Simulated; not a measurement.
Geometry (Å), basis cc-pVTZ:
```xyz
12

C     -1.95105     0.13249    -0.04399
C     -0.50695     0.29325     0.31314
C      0.50695    -0.29325    -0.31314
C      1.95105    -0.13249     0.04399
H     -2.07810    -0.53645    -0.89654
H     -2.40594     1.09502    -0.29633
H     -2.52350    -0.27381     0.79522
H     -0.28987     0.94664     1.15588
H      0.28987    -0.94664    -1.15588
H      2.07810     0.53645     0.89654
H      2.52350     0.27381    -0.79522
H      2.40594    -1.09502     0.29633
```

Output of a run of the program:

```
WARN dft: RAYON_NUM_THREADS=4 ignored (pool sized by the plan → 4); use --threads N
Functional definition: PBE
integrals: 0.48 GiB planned
1298 factors; integrals over basis functions are off by at most 9.1e-4 eV
mean field: 1.29 GiB planned
mean field evaluation 1: about -4258.9597 eV, gradient 7.8e1 eV
mean field evaluation 2: about -4258.9467 eV, gradient 7.8e1 eV
mean field evaluation 4: about -4273.3212 eV, gradient 9.2e0 eV
mean field evaluation 8: about -4273.5524 eV, gradient 1.5e-1 eV
mean field evaluation 16: about -4273.5524 eV, gradient 1.0e-6 eV
mean field -4273.55243849 eV, -157.0501553968 hartree, gradient 2.3e-6 eV, S^2 0.000000; 0 other end points of the search recorded, 0 dependent functions left out
4 core orbitals not correlated
reference -4248.55065690 eV, -156.1313568701 hartree; 12, 12 occupied and 216, 216 virtual orbitals, 1298 factors
Total energy: -4280.05925439 eV, -157.2892764706 hartree
```

Q: Write an input that produces this run.

A: Several could match; the one computed here: 
Input:
```yaml
crystal:
  periodic: [false, false, false]
  atoms:
    - {symbol: C, position_ang: [-1.95105108, 0.13248936, -0.04399183]}
    - {symbol: C, position_ang: [-0.50694792, 0.29325068, 0.31313964]}
    - {symbol: C, position_ang: [0.50694792, -0.29325068, -0.31313964]}
    - {symbol: C, position_ang: [1.95105108, -0.13248936, 0.04399183]}
    - {symbol: H, position_ang: [-2.07809854, -0.53645292, -0.89653654]}
    - {symbol: H, position_ang: [-2.40593983, 1.09501804, -0.29633442]}
    - {symbol: H, position_ang: [-2.52350439, -0.27380771, 0.79522323]}
    - {symbol: H, position_ang: [-0.28987359, 0.94664166, 1.15587905]}
    - {symbol: H, position_ang: [0.28987359, -0.94664166, -1.15587905]}
    - {symbol: H, position_ang: [2.07809854, 0.53645292, 0.89653654]}
    - {symbol: H, position_ang: [2.52350439, 0.27380771, -0.79522323]}
    - {symbol: H, position_ang: [2.40593983, -1.09501804, 0.29633442]}
basis:
  gaussian:
    orbitals: cc-pVTZ
hamiltonian:
  xc: pbe
magnetization: {spin_polarized: false}
correlation: {method: rpa, electrons: outside_noble_gas}
```
